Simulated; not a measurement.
Consider the formal exchange of groups at the Si–O bond: `CS[SiH](O)S` + `CC1=COC1` → `CS[SiH](C)S` + `OC1=COC1`.

Computed with an electronic-structure code on PBE0-D4/def2-TZVP structures; ΔE is electronic, products minus reactants. CBS: MP2 limit from def2 TZ/QZ plus the TZ coupled-cluster correction, frozen cores. Functionals use def2-TZVPP. Each species was taken in one conformer, which may not be the lowest.

| level | ΔE (kcal/mol) |
| --- | --- |
| PBE-D4 | 32.3 |
| ωB97X-V | 34.7 |
| ωB97M-V | 35.1 |
| B2PLYP | 36.6 |
| PBE0 | 33.9 |
| SCS-MP2/def2-TZVPP | 37.4 |
| HF/def2-QZVPP | 38.7 |
| HF/CBS(def2) | 38.7 |

What does CCSD(T)/CBS give? (An estimate is asked.)

The calculation gave: +36.4 kcal/mol. The listed levels differ from it by -4.1, -1.7, -1.3, 0.2, -2.5, 1.0, 2.3, 2.3 kcal/mol.

Largest T1 diagnostic among the species: 0.013.

In def2-TZVPP, CCSD(T) changes the Hartree–Fock value by −2.6 kcal/mol (the triples alone add −0.5 kcal/mol) and MP2 changes it by −1.0 kcal/mol. From PBE to PBE0 (25 % exact exchange), in def2-TZVPP and without D4, ΔE moves by +1.1 kcal/mol.

CCSD(T)/CBS has its own doubt, a few kJ/mol and more with outer-core shells, so smaller differences from it don't rank the levels.

Wall times of runs on species here (9 to 13 atoms): PBE-D4/def2-TZVPP single point (4 runs), 3.1 to 3.8 s each; PBE0-D4/def2-TZVP vibrational analysis (2 runs), 2.3 to 4 min each. They ran on 2 to 4 threads of Arm Neoverse N1 or Arm Neoverse V1. The hosts were shared with other jobs. The program was a development build.
